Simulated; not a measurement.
Relaxation of CH$_{3}$OSi$_{2}$ (7 atoms, charge -1, multiplicity 1), to a largest force component of 0.02 eV/Å in at most 50 steps.

Level of theory: UKS PBE0/6-31G.

```xyz
7
Properties=species:S:1:pos:R:3
C -0.976 1.635 -0.405
Si -0.445 0.063 0.251
Si 0.109 -1.921 0.908
O 1.858 -2.129 0.610
H -1.174 2.501 0.239
H -1.533 1.711 -1.350
H 2.161 -1.860 -0.253
```

**Question.** Where does it end, and by what steps?

**Answer.** The forces met the threshold. Limits of this set-up: no polarisation functions, an anion without diffuse functions. After 18 steps the energy has fallen by 0.378 eV; Si2 moved furthest, 0.78 Å.

```tsv
step	energy less start (eV)	largest force component (eV/Å)	accepted
0	0.0000	2.363	yes
1	-0.1687	1.223	yes
2	-0.2633	0.610	yes
3	-0.2674	1.358	yes
4	-0.3436	0.440	yes
5	-0.3383	0.461	no
6	-0.3626	0.266	yes
7	-0.3684	0.184	yes
8	-0.3720	0.245	yes
9	-0.3669	0.410	no
10	-0.3748	0.277	yes
11	-0.3765	0.129	yes
12	-0.3772	0.074	yes
13	-0.3778	0.062	yes
14	-0.3781	0.058	yes
15	-0.3783	0.039	yes
16	-0.3784	0.020	yes
17	-0.3768	0.055	no
18	-0.3784	0.017	yes
```

```xyz
7
Properties=species:S:1:pos:R:3
C -1.016 1.519 -0.299
Si -0.084 0.476 0.801
Si -0.072 -1.907 0.696
O 1.625 -2.294 0.260
H -1.153 2.580 -0.079
H -1.452 1.200 -1.247
H 2.151 -1.574 -0.131
```

Whether the end is a true minimum wasn't checked by a vibrational analysis.

Time of the run: 100 s on 1 thread of Intel(R) Xeon(R) Processor @ 2.70GHz, on a shared host, peak memory 0.17 GiB.
